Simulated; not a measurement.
Reactions of `FBO[SiH2][SiH3]`.

Computed with an electronic-structure code on PBE0-D4/def2-TZVP structures; ΔE is electronic, products minus reactants. CCSD(T)/CBS adds triple-zeta CCSD(T) − MP2 to the extrapolated MP2 energy (def2 sets, frozen cores). This one scheme is used for every species. DFT in def2-TZVPP. Elements past krypton have def2 core potentials. For As, Ge, Sn outer-core shells are correlated without core-valence functions, which leaves a few kJ/mol of doubt a bond. Scalar relativity is left out up to krypton. One conformer a species, not always the lowest. Close contacts that the SMILES don't draw, and that count in the energies: S···B 2.18 Å in `[SiH3][SiH2]BC=S`.

| reaction | CCSD(T)/CBS(def2) (kcal/mol) |
| --- | --- |
| `FBO[SiH2][SiH3]` + `CBC=S` → `[SiH3][SiH2]BC=S` + `COBF` | ? |
| `FBO[SiH2][SiH3]` + `C#CS` → `C#CS[SiH3]` + `FBO[SiH3]` | -15.1 |
| `FBO[SiH2][SiH3]` + `C[Si](C)(C)O` → `C[Si](C)(C)OBF` + `O[SiH2][SiH3]` | -1.0 |
| `FBO[SiH2][SiH3]` + `N[AsH2]` → `N[AsH][SiH3]` + `FBO[SiH3]` | ? |
| `FBO[SiH2][SiH3]` + `C[O][GeH]([Cl])[O]C` → `[SiH3][SiH2]OBCl` + `C[O][GeH]([F])[O]C` | 16.2 |
| `FBO[SiH2][SiH3]` + `Cl[Si](Cl)(Cl)[SnH3]` → `FB[Si](Cl)(Cl)Cl` + `[SiH3][SiH2][O][SnH3]` | 40.1 |
| `FBO[SiH2][SiH3]` + `O=CO` → `O=CO[SiH2][SiH3]` + `OBF` | ? |
| `FBO[SiH2][SiH3]` + `CB(O)S` → `OB(S)[SiH2][SiH3]` + `COBF` | 46.5 |
| `FBO[SiH2][SiH3]` + `BN(CC)[SiH2]Cl` → `BN([SiH2][SiH3])[SiH2]Cl` + `CCOBF` | 13.7 |
| `FBO[SiH2][SiH3]` + `[OH][Al]1[O][SiH2]1` → `O[SiH2]OBF` + `[SiH3][Al]1[O][SiH2]1` | 1.3 |

Fill in the missing values. (Estimate.)

The program gave: `FBO[SiH2][SiH3]` + `CBC=S` → `[SiH3][SiH2]BC=S` + `COBF`: +41.8 kcal/mol; `FBO[SiH2][SiH3]` + `N[AsH2]` → `N[AsH][SiH3]` + `FBO[SiH3]`: -6.9 kcal/mol; `FBO[SiH2][SiH3]` + `O=CO` → `O=CO[SiH2][SiH3]` + `OBF`: +0.5 kcal/mol.

Largest T1 diagnostic: 0.020, for `[SiH3][SiH2]BC=S`.

Wall times of runs on species here (5 to 17 atoms): PBE0-D4/def2-TZVPP single point (29 runs), 1.3 to 12 s each on 2 to 4 threads, plus one NVIDIA H100 GPU for 5 of the runs; PBE0-D4/def2-TZVP vibrational analysis (19 runs), 33 s to 6.9 min each on 2 to 4 threads, plus one NVIDIA H100 GPU for one of the runs. They ran on various AMD EPYC, Arm Neoverse and Intel Xeon processors (where recorded). Some hosts and some GPUs were shared with other jobs. The program was a development build.
